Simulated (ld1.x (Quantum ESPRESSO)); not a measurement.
**Pseudopotential generation for Fr (Z = 87): ultrasoft, revPBE, scalar-relativistic.**

Fr (Z = 87), ultrasoft, made with ld1.x (Quantum ESPRESSO) 7.5 (revPBE, scalar-relativistic). Core [Xe] 4f14 5d10, reference 6s2 6p6 7s1 7p0. Waves: 6s (bound): rcut 2.25, rcutus 2.30 bohr; 7s (bound): rcut 2.25, rcutus 2.30 bohr; 6p (bound): rcut 2.95, rcutus 3.50 bohr; 7p (bound, empty): rcut 2.95, rcutus 3.50 bohr; 6d channel at -0.15 Ry: rcut 2.15, rcutus 2.55 bohr; 6d channel at 1.35 Ry: rcut 2.15, rcutus 2.55 bohr. Local part: all-electron potential smoothed inside 3.20 bohr (lloc = -2). Core correction: none. Augmentation charge: built from norm-conserving waves at rcut, not smoothed further.

All-electron outer shells of the reference configuration (revPBE, scalar-relativistic, ld1.x):

```json
{"shell": "5d", "level (eV)": "-57.61", "outermost node (bohr)": "0.47", "outermost maximum (bohr)": "0.90"}
{"shell": "6s", "level (eV)": "-28.44", "outermost node (bohr)": "0.88", "outermost maximum (bohr)": "1.58"}
{"shell": "6p", "level (eV)": "-12.20", "outermost node (bohr)": "1.01", "outermost maximum (bohr)": "1.93"}
{"shell": "7s", "level (eV)": "-2.10", "outermost node (bohr)": "2.12", "outermost maximum (bohr)": "4.64"}
{"shell": "7p", "level (eV)": "-0.61", "outermost node (bohr)": "2.81", "outermost maximum (bohr)": "7.18"}
```

**Question.** Does the generator finish with these settings?

**Answer.** Yes, a potential is produced.

**Question.** Is the overlap operator S = 1 + Σ q|β⟩⟨β| positive definite (Bessel basis up to 400 Ry)?

**Answer.** No: its lowest eigenvalue is -0.869, in the d channel, so the generalised eigenproblem breaks down once the basis is large enough.

Test run stopped at test 1 of 5 (negative rho).

A Bessel basis up to 400 Ry misses an occupied level by 0.38 Ry, so cutoffs and ghosts were not judged. Its overlap operator is not positive definite in a basis up to 400 Ry (lowest eigenvalue d -0.87), so the file is unfit for use: the generalised eigenproblem breaks down once the basis is large enough, and its test numbers describe a broken file. The potential misses its own reference levels by up to 0.6 eV.

The calculation behind this took 1.9 s on one thread (processor not recorded).
